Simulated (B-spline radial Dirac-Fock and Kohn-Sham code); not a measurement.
# The M4-N67N67 Auger spectrum of Pa⁺

System: Pa⁺, [Rn] 6d2 7s2 (not the ground configuration).

The run's input, task.json:

```json
{"items": [{
  "Z": 91,
  "q": 1,
  "cfg": [[1, 0, 2], [2, 0, 2], [2, 1, 6], [3, 0, 2], [3, 1, 6], [3, 2, 10], [4, 0, 2], [4, 1, 6], [4, 2, 10], [4, 3, 14], [5, 0, 2], [5, 1, 6], [5, 2, 10], [6, 0, 2], [6, 1, 6], [6, 2, 2], [7, 0, 2]],
  "A": 231,
  "rrms": 5.6995,
  "do": ["binding", "quiet", "double"]
}]}
```

Run with: `python xray_run.py task.json out`

Level of theory: relaxed Dirac-Fock hole states (ΔSCF) with Breit and QED corrections and a finite nucleus; a B-spline atomic structure program. The two-hole levels come from diagonalising the Coulomb interaction among the jj configurations; intensities are independent-particle Coulomb rates. Kinetic energies are from the vacuum level. Correlation and solid-state effects are left out. Open outer shells are spectators and are not coupled to the holes.

| kinetic energy (eV) | J | leading jj holes (weight) | leading LS term (weight) | intensity (%) |
| --- | --- | --- | --- | --- |
| 2797.1 | 0 | N6N6 (0.91) | ¹S0 (0.72) | 0.8 |
| 2809.0 | 2 | N6N6 (0.91) | ¹D2 (0.48) | 4.2 |
| 2814.0 | 4 | N6N6 (0.99) | ³H4 (0.65) | 20.5 |
| 2814.9 | 1 | N6N7 (1.00) | ³P1 (1.00) | 0.5 |
| 2816.4 | 6 | N6N7 (0.97) | ¹I6 (0.96) | 50.8 |
| 2818.1 | 2 | N6N7 (0.85) | ³P2 (0.57) | 1.1 |
| 2819.7 | 0 | N7N7 (0.91) | ³P0 (0.72) | 0.0 |
| 2822.8 | 3 | N6N7 (1.00) | ³F3 (1.00) | 2.6 |
| 2823.2 | 4 | N6N7 (0.99) | ³F4 (0.36) | 7.4 |
| 2825.0 | 5 | N6N7 (1.00) | ³H5 (1.00) | 11.1 |
| 2827.9 | 2 | N7N7 (0.94) | ¹D2 (0.51) | 0.3 |
| 2832.9 | 4 | N7N7 (1.00) | ³F4 (0.60) | 0.2 |
| 2834.4 | 6 | N7N7 (0.97) | ³H6 (0.96) | 0.4 |

The strongest line, by its leading LS label ¹I6, lies at 2816.4 eV. The mean weight of the leading component is 0.96 in jj and 0.73 in LS coupling, so jj labels describe these levels better.

Values without a named source are computed, but for edge energies of neutral atoms, which are taken from tables.
